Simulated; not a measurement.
Reactions of CH$_{6}$FInO$_{4}$Si, SMILES `[CH3][In]([F])[O][Si](O)(O)O`.

Computed with an electronic-structure code on PBE0-D4/def2-TZVP structures; ΔE is electronic, products minus reactants. CCSD(T)/CBS adds triple-zeta CCSD(T) − MP2 to the extrapolated MP2 energy (def2 sets, frozen cores). This one scheme is used for every species. def2 core potentials past Kr. For I, In, Te outer-core shells are correlated without core-valence functions, which leaves a few kJ/mol of doubt a bond. One conformer a species, not always the lowest. Close contacts that the SMILES don't draw, and that count in the energies: O···In 2.38 Å in `[CH3][In]([F])[O][Si](O)(O)O`.

```csv
reaction,CCSD(T)/CBS(def2) (eV)
`[CH3][In]([F])[O][Si](O)(O)O` + HI → `[CH3][In]([F])[I]` + orthosilicic acid,-0.69
`[CH3][In]([F])[O][Si](O)(O)O` + H₂Te → `O[Si](O)(O)[TeH]` + `[CH3][In]([OH])[F]`,1.24
`[CH3][In]([F])[O][Si](O)(O)O` + ethanol → `CCO[Si](O)(O)O` + `[CH3][In]([OH])[F]`,?
`[CH3][In]([F])[O][Si](O)(O)O` + H₂ → `O[SiH](O)O` + `[CH3][In]([OH])[F]`,1.63
```

(1) Fill in the missing values. (Best estimate.)

Largest T1 diagnostic: 0.016, for `[CH3][In]([OH])[F]`.

Answers

(1) Computed: `[CH3][In]([F])[O][Si](O)(O)O` + ethanol → `CCO[Si](O)(O)O` + `[CH3][In]([OH])[F]`: +0.56 eV.

Wall-clock times of runs on species here: PBE0-D4/def2-TZVP vibrational analysis (9 runs), 0.15 s to 4.1 min each. They ran on 2 to 4 threads of AMD EPYC 7R13 (where recorded), plus one NVIDIA H100 GPU for one of the runs. Some shared hosts and GPUs; development build.
